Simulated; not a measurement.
Initial-state core-level shifts of neutral lawrencium when its valence configuration changes from [Rn] 5f14 7s2 7p1. All-electron calculation, Dirac Kohn-Sham, PBE, spin-unpolarised, spherical densities, finite nucleus; open shells are shared between the two j in proportion to 2j + 1; Fermi nuclear charge, rms radius 5.95 fm (estimated from 0.836 A^(1/3) + 0.57 fm). Program: a radial shooting solver on a logarithmic mesh with Libxc functionals. Shifts are changes of the shell-averaged eigenvalues in eV (positive: less bound); the change of the density at the nucleus, which sets a Mossbauer isomer shift, is in e/bohr^3, on a base of 1.574e+07.

valence                    1s       5s       5p       6p  density at nucleus
5f13.5 6d0.5 7s2 7p1   -3.060   -3.323   -3.256   -1.688                +199
5f13.5 6d1 7s1.5 7p1   -2.604   -2.831   -2.760   -1.216                 -54
5f14 6d1 7s1 7p1       +0.705   +0.774   +0.782   +0.763                -460
5f13 6d2 7s1 7p1       -5.138   -5.593   -5.441   -2.282                -125
5f14 6d2 7s1           +2.674   +2.777   +2.791   +2.768                -512
5f14 6d1 7s2           +2.446   +2.485   +2.493   +2.469                -114
5f12 7s2 7p3          -18.610  -19.744  -19.427  -12.203               +1162
5f13 7s2 7p2           -9.076   -9.646   -9.510   -6.142                +554
5f14 6d1 7p2           -0.930   -0.829   -0.822   -0.828                -863

Time and hardware: 10 timed runs behind this needed 0.24 to 0.3 s of wall time each (median 0.28 s), on one thread (processor not recorded).
